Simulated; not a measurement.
Reactions of `[NH2][Mg][F]`.

Calculated with an electronic-structure code (gas phase, PBE0-D4/def2-TZVP geometries, no zero-point term in ΔE). CCSD(T)/CBS is the MP2 limit (def2-TZVPP, def2-QZVPP) plus CCSD(T) − MP2 in def2-TZVPP, frozen cores. This one scheme is used for every species. For Mg outer-core shells are correlated without core-valence functions, which leaves a few kJ/mol of doubt a bond. One conformer a species, not always the lowest.

Question: Order these by ΔE at CCSD(T)/CBS, lowest first. (Best estimate.)
A. `[NH2][Mg][F]` + dimethylamine → `C[N](C)[Mg][NH2]` + H–F
B. `[NH2][Mg][F]` + H₂S → `[F][Mg][SH]` + NH₃
C. `[NH2][Mg][F]` + `[SiH3]N[SiH3]` → `[NH2][Mg][N]([SiH3])[SiH3]` + H–F
D. `[NH2][Mg][F]` + CH₃SH → `C[S][Mg][NH2]` + H–F
E. `[NH2][Mg][F]` + H–F → `[F][Mg][F]` + NH₃
F. `[NH2][Mg][F]` + CH₃SH → `C[S][Mg][F]` + NH₃

Answer: E (-1.23 eV), B (-0.78 eV), F (-0.59 eV), D (+0.64 eV), C (+0.78 eV), A (+1.37 eV).

Largest T1 diagnostic: 0.012, for `[F][Mg][F]`.

Wall times of runs on species here: PBE0-D4/def2-TZVP vibrational analysis (13 runs), 1.2 s to 4.4 min each. They ran on 2 to 4 threads of various AMD EPYC, Arm Neoverse and Intel Xeon processors (where recorded), plus one NVIDIA H100 GPU for one of the runs. Some shared hosts and GPUs; development build.
